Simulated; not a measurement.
`C=N[SiH2]O[SiH3]` → `C=N` + `[SiH]O[SiH3]` at 700 K and 1 bar (silylene formation by 1,1-elimination).

Calculated with an electronic-structure code (gas phase, PBE0-D4/def2-TZVP geometries, no zero-point term in ΔE). CBS: MP2 limit from def2 TZ/QZ plus the TZ coupled-cluster correction, frozen cores. This one scheme is used for every species. Each species was taken in one conformer, which may not be the lowest.

```
           species  CCSD(T)/CBS energy (Eh)  H − E (kJ/mol)  S (J/(mol·K))
`C=N[SiH2]O[SiH3]`               -750.37116           294.4          519.8
             `C=N`                -94.52360           135.6          268.6
    `[SiH]O[SiH3]`               -655.75389           152.1          389.4
```

H − E and S are ideal-gas, rigid-rotor, harmonic terms from PBE0-D4/def2-TZVP, for one conformer and one mirror image of each species. 1 Eh = 2625.50 kJ/mol, R = 8.31446 J/(mol·K).

Q: By hand: ΔE, ΔH, ΔS and ΔG.

A: ΔE = (-94.52360) + (-655.75389) − (-750.37116) = 0.09367 Eh = 245.9 kJ/mol. Δ(H − E) = 135.6 + 152.1 − 294.4 = -6.7, so ΔH = 239.2 kJ/mol. ΔS = 268.6 + 389.4 − 519.8 = 138.2 J/(mol·K). ΔG = 239.2 − 700 × (138.2)/1000 = 142.5 kJ/mol.

Q: By hand: the equilibrium constant, and the temperature at which ΔG would vanish if ΔH and ΔS stayed fixed.

A: log₁₀ K = −ΔG/(RT ln 10) = -10.6. ΔG = 0 at ΔH/ΔS = 1731 K.

The number of gas molecules changes by +1, which sets the sign of ΔS. A doubt of 5 kJ/mol in ΔE shifts log₁₀ K by 0.4 here. Other conformers and mirror images would add mixing entropy, several J/(mol·K) or more a flexible species. Modes under 60 cm⁻¹, often nearly free rotors, make the harmonic entropy too high. These are equilibria of isolated gas molecules and say nothing of rates. Largest T1 diagnostic: 0.014 (customary marks: 0.02 for closed shells, 0.045 for open ones).

Wall times of runs on species here (5 to 12 atoms): PBE0-D4/def2-TZVP relaxation (3 runs), 8.5 s to 3.2 min each; PBE0-D4/def2-TZVP vibrational analysis (3 runs), 11 s to 1.8 min each. They ran on 2 to 4 threads of Arm Neoverse V1 (where recorded). Some hosts were shared with other jobs. The program was a development build.
